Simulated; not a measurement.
`[CH3][GeH2][Se]C` + `CC(=O)C#N` → `[CH3][GeH2][C]#N` + `C[Se]C(C)=O`  (formal exchange of groups at a Ge–Se bond)

Computed with an electronic-structure code on PBE0-D4/def2-TZVP structures; ΔE is electronic, products minus reactants. CBS: MP2 limit from def2 TZ/QZ plus the TZ coupled-cluster correction, frozen cores. This one scheme is used for every species. Functionals use def2-TZVPP. For Ge, Se outer-core shells are correlated without core-valence functions, which leaves a few kJ/mol of doubt a bond. Scalar relativity is left out up to krypton. Each species was taken in one conformer, which may not be the lowest.

```
         level  ΔE (kJ/mol)
        r2SCAN          4.0
MP2/def2-QZVPP          5.2
```

Q: What does CCSD(T)/CBS give? (Best estimate.)

A: Computed: +6.4 kJ/mol. The listed levels differ from it by -2.4, -1.2 kJ/mol.

Largest T1 diagnostic among the species: 0.015.

In def2-TZVPP, CCSD(T) changes the Hartree–Fock value by −12.6 kJ/mol (the triples alone add −2.8 kJ/mol) and MP2 changes it by −12.7 kJ/mol. From PBE to PBE0 (25 % exact exchange), in def2-TZVPP and without D4, ΔE moves by +5.2 kJ/mol.

CCSD(T)/CBS has its own doubt, a few kJ/mol and more with outer-core shells, so smaller differences from it don't rank the levels.

Wall times of runs on species here (8 to 12 atoms): PBE0-D4/def2-TZVPP single point (4 runs), 2.1 to 8.5 s each on 2 to 4 threads; PBE0-D4/def2-TZVP vibrational analysis (3 runs), 73 s to 7.1 min each on 2 threads, plus one NVIDIA H100 GPU for one of the runs. They ran on AMD EPYC 7R13 or Arm Neoverse V2 (where recorded). Some hosts and some GPUs were shared, and the program was a development build.
